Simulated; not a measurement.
Values are calculated unless marked as measured or tabulated.
Species: the hafnium ion Hf14+. Configuration: [Kr] 4d10 4f10 5s1 6s1 (not the ground configuration).

Code: a radial shooting solver on a logarithmic mesh with Libxc functionals. Model: Dirac Kohn-Sham, PBE, spin-unpolarised, spherical densities, finite nucleus; open shells fill j = l - 1/2 first; Fermi nuclear charge, rms radius 5.347 fm.

Energy parts (eV):
total: -408832.59
kinetic: 457352.26
electron-nucleus: -999793.91
Hartree: 141714.02
exchange-correlation: -8104.96

Orbitals (lengths in bohr, moments of r in powers of bohr; <r^-3> diverges for s and p1/2):
| orbital | occ. | eigenvalue (eV) | <r^-3> | <1/r> | <r^2> |
|---|---|---|---|---|---|
| 1s1/2 | 2 | -65498.11 | - | 83.78 | 0.0004952 |
| 2s1/2 | 2 | -11457.84 | - | 20.31 | 0.007584 |
| 2p1/2 | 2 | -10959.57 | - | 20.28 | 0.005432 |
| 2p3/2 | 4 | -9767.617 | 14850 | 17.23 | 0.006638 |
| 3s1/2 | 2 | -2855.282 | - | 7.453 | 0.04965 |
| 3p1/2 | 2 | -2633.910 | - | 7.369 | 0.04567 |
| 3p3/2 | 4 | -2378.313 | 3322 | 6.583 | 0.05231 |
| 3d3/2 | 4 | -2002.875 | 571.6 | 6.474 | 0.04075 |
| 3d5/2 | 6 | -1947.129 | 490.8 | 6.286 | 0.04258 |
| 4s1/2 | 2 | -819.6391 | - | 3.157 | 0.2425 |
| 4p1/2 | 2 | -728.3633 | - | 3.053 | 0.2497 |
| 4p3/2 | 4 | -668.0772 | 787.2 | 2.786 | 0.2828 |
| 4d3/2 | 4 | -517.1841 | 120.3 | 2.591 | 0.3027 |
| 4d5/2 | 6 | -505.7926 | 101.6 | 2.528 | 0.3141 |
| 5s1/2 | 1 | -324.3332 | - | 1.424 | 1.043 |
| 4f5/2 | 6 | -315.9657 | 20.31 | 2.185 | 0.3652 |
| 4f7/2 | 4 | -313.6934 | 19.55 | 2.163 | 0.3716 |
| 6s1/2 | 1 | -176.9366 | - | 0.8055 | 3.226 |

The highest occupied level is 6s1/2 at -176.94 eV. The electron density at the nucleus is 1.209e+06 e/bohr^3. Summed over all electrons, <r^2> = 14.03 bohr^2, which gives a Langevin (diamagnetic) susceptibility term of -11.1 x 10^-6 cm^3/mol.

Cost: the calculation behind this took 0.15 s of wall time on one thread (processor not recorded).
